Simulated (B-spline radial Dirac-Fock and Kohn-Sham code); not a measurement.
## K emission of Ac²⁺

System: actinium as Ac²⁺ in the configuration 1s2 2s2 2p6 3s2 3p6 3d10 4s2 4p6 4d10 4f14 5s2 5p6 5d10 6s2 6p6 7s1.

Calculated with an atomic code on a B-spline grid, using one-electron (LDA, Dirac) transition rates at Dirac-Fock energies.

| line | multipole | energy (eV) | width (meV) | share (%) |
| --- | --- | --- | --- | --- |
| K-L1 | M1 | 86899.4 | 71.2 | 0.0896 |
| Kα2 | E1 | 87669.6 | 23600 | 29.7 |
| Kα1 | E1 | 90881.4 | 38400 | 48.3 |
| K-M1 | M1 | 101742.3 | 22.7 | 0.0286 |
| Kβ3 | E1 | 102088.9 | 4330 | 5.44 |
| Kβ1 | E1 | 102829.1 | 8510 | 10.7 |
| Kβ5'' | E2 | 103380.0 | 143 | 0.180 |
| Kβ5' | E2 | 103530.5 | 167 | 0.210 |
| Kβ2'' | E1 | 105630.5 | 1070 | 1.34 |
| Kβ2' | E1 | 105821.7 | 2160 | 2.72 |
| K-N4 | E2 | 106070.9 | 40.9 | 0.0515 |
| K-N5 | E2 | 106106.3 | 47.7 | 0.0600 |
| K-O2 | E1 | 106533.6 | 246 | 0.309 |
| K-O3 | E1 | 106576.1 | 493 | 0.621 |
| K-P2 | E1 | 106730.7 | 44.6 | 0.0561 |
| K-P3 | E1 | 106738.0 | 86.8 | 0.109 |

The listed lines hold 100.0 % of the radiative rate. The radiative width is 79.5 eV in the length form and 81.3 eV in the velocity form; the two differ because the transition energies are not eigenvalue differences of the potential that gave the orbitals. Kα2/Kα1 is 0.614 and Kβ/Kα is 0.280.
